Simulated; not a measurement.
Values are calculated unless marked as measured or tabulated.
Q: All-electron atom: neutral flerovium in [Rn] 5f14 6d10 7s2 7p2 (a chosen configuration; the ground configuration is not known). Level of theory: Dirac Kohn-Sham, PBEsol, spin-unpolarised, spherical densities, finite nucleus; open shells fill j = l - 1/2 first; Fermi nuclear charge, rms radius 6.1 fm (estimated from 0.836 A^(1/3) + 0.57 fm) (a radial shooting solver on a logarithmic mesh with Libxc functionals). Some entries of the table are withheld. Estimate them.

orbital  occ.  eigenvalue (hartree)  <1/r> (bohr^-1)
1s1/2       2             -7381.316            194.7
2s1/2       2             -1512.944            52.56
2p1/2       2             -1478.110            53.61
2p3/2       4             -1036.869            29.37
3s1/2       2             -406.9790            18.29
3p1/2       2             -389.0790            18.44
3p3/2       4             -282.0845            12.00
3d3/2       4             -253.1917            11.90
3d5/2       6             -235.3405            10.98
4s1/2       2             -117.2002            7.750
4p1/2       2             -108.2457            7.707
4p3/2       4             -77.58587            5.521
4d3/2       4             -63.48132            5.354
4d5/2       6             -58.63029            5.026
4f5/2       6             -40.14071            4.816
4f7/2       8             -38.70500            4.694
5s1/2       2             -30.88948            3.583
5p1/2       2             -26.81779            3.491
5p3/2       4             -17.91574            2.643
5d3/2       4                   (1)            2.443
5d5/2       6                   (2)            2.306
6s1/2       2              -5.80825            1.606
6p1/2       2              -4.29781            1.498
5f5/2       6              -3.61357              (3)
5f7/2       8              -3.34254              (4)
6p3/2       4              -2.36349            1.132
6d3/2       4              -0.62740           0.8722
7s1/2       2              -0.48598           0.5860
6d5/2       6              -0.47037           0.8032
7p1/2       2              -0.18174           0.4601
7p3/2       0              -0.04964           0.2919

A: 
(1) 5d3/2 eigenvalue (hartree): -11.94226
(2) 5d5/2 eigenvalue (hartree): -10.69853
(3) 5f5/2 <1/r> (bohr^-1): 1.949
(4) 5f7/2 <1/r> (bohr^-1): 1.898

Timing: the calculation behind this took 0.18 s on one thread (processor not recorded).
